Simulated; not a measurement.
Born–Oppenheimer molecular dynamics of Cl2H2OSn (6 atoms, charge 0, multiplicity 1). It starts from a relaxed structure.

The calculation used RKS B3LYP/def2-SVP.

```json
{"ensemble": "NVE (velocity Verlet)", "time step": "0.5 fs", "steps asked": "150", "starting velocities drawn for": "700 K", "seed": "7929"}
```

First frame:

```xyz
6
Properties=species:S:1:pos:R:3
Sn -0.158 0.080 -0.064
O -0.466 0.211 1.883
H -0.139 -0.559 2.371
Cl 2.153 -0.175 -0.457
H -0.782 1.490 -0.787
Cl -1.199 -1.874 -0.874
```

(1) What does the run give?

(2) What happens to the structure?

(3) How do temperature and energy run in time?

## Answers

(1) The run went to its last step.

```
steps done                                               : 150
time covered                                             : 75 fs
mean temperature over the second half                    : 278 K
spread of the potential energy over the second half      : 7.7 meV per atom
mean potential energy of the second half above the start : 36.7 meV per atom
```

The conserved energy stayed within 0.69 meV per atom of its start (net change 0.049 meV per atom), so the integration is sound. A run of 0.075 ps of so small a system gives no equilibrium averages.

(2) The same pairs are bonded in the first frame and the last. Pairs count as bonded within 1.25 times the sum of covalent radii (0.12 Å more for H–H). This is one draw of velocities; another would differ in detail.

(3) 
```json
{"time (fs)": "0.0", "T (K)": "700", "potential energy less start (eV)": "0.000", "conserved less start (meV/atom)": "0.00"}
{"time (fs)": "3.5", "T (K)": "472", "potential energy less start (eV)": "0.120", "conserved less start (meV/atom)": "0.43"}
{"time (fs)": "7.0", "T (K)": "348", "potential energy less start (eV)": "0.186", "conserved less start (meV/atom)": "0.68"}
{"time (fs)": "10.5", "T (K)": "282", "potential energy less start (eV)": "0.219", "conserved less start (meV/atom)": "0.50"}
{"time (fs)": "14.0", "T (K)": "390", "potential energy less start (eV)": "0.161", "conserved less start (meV/atom)": "0.04"}
{"time (fs)": "17.5", "T (K)": "476", "potential energy less start (eV)": "0.116", "conserved less start (meV/atom)": "0.00"}
{"time (fs)": "21.0", "T (K)": "347", "potential energy less start (eV)": "0.185", "conserved less start (meV/atom)": "0.40"}
{"time (fs)": "24.5", "T (K)": "302", "potential energy less start (eV)": "0.210", "conserved less start (meV/atom)": "0.63"}
{"time (fs)": "28.0", "T (K)": "258", "potential energy less start (eV)": "0.232", "conserved less start (meV/atom)": "0.49"}
{"time (fs)": "31.5", "T (K)": "359", "potential energy less start (eV)": "0.177", "conserved less start (meV/atom)": "0.05"}
{"time (fs)": "35.0", "T (K)": "387", "potential energy less start (eV)": "0.162", "conserved less start (meV/atom)": "0.01"}
{"time (fs)": "38.5", "T (K)": "202", "potential energy less start (eV)": "0.260", "conserved less start (meV/atom)": "0.46"}
{"time (fs)": "42.0", "T (K)": "192", "potential energy less start (eV)": "0.267", "conserved less start (meV/atom)": "0.67"}
{"time (fs)": "45.5", "T (K)": "215", "potential energy less start (eV)": "0.253", "conserved less start (meV/atom)": "0.46"}
{"time (fs)": "49.0", "T (K)": "383", "potential energy less start (eV)": "0.164", "conserved less start (meV/atom)": "0.00"}
{"time (fs)": "52.5", "T (K)": "429", "potential energy less start (eV)": "0.140", "conserved less start (meV/atom)": "-0.01"}
{"time (fs)": "56.0", "T (K)": "262", "potential energy less start (eV)": "0.229", "conserved less start (meV/atom)": "0.46"}
{"time (fs)": "59.5", "T (K)": "230", "potential energy less start (eV)": "0.247", "conserved less start (meV/atom)": "0.67"}
{"time (fs)": "63.0", "T (K)": "176", "potential energy less start (eV)": "0.274", "conserved less start (meV/atom)": "0.47"}
{"time (fs)": "66.5", "T (K)": "309", "potential energy less start (eV)": "0.202", "conserved less start (meV/atom)": "0.02"}
{"time (fs)": "70.0", "T (K)": "345", "potential energy less start (eV)": "0.184", "conserved less start (meV/atom)": "0.02"}
{"time (fs)": "73.5", "T (K)": "263", "potential energy less start (eV)": "0.229", "conserved less start (meV/atom)": "0.48"}
```

The run took 11 min on 1 thread of Arm Neoverse V1, on a shared host, peak memory 0.19 GiB.
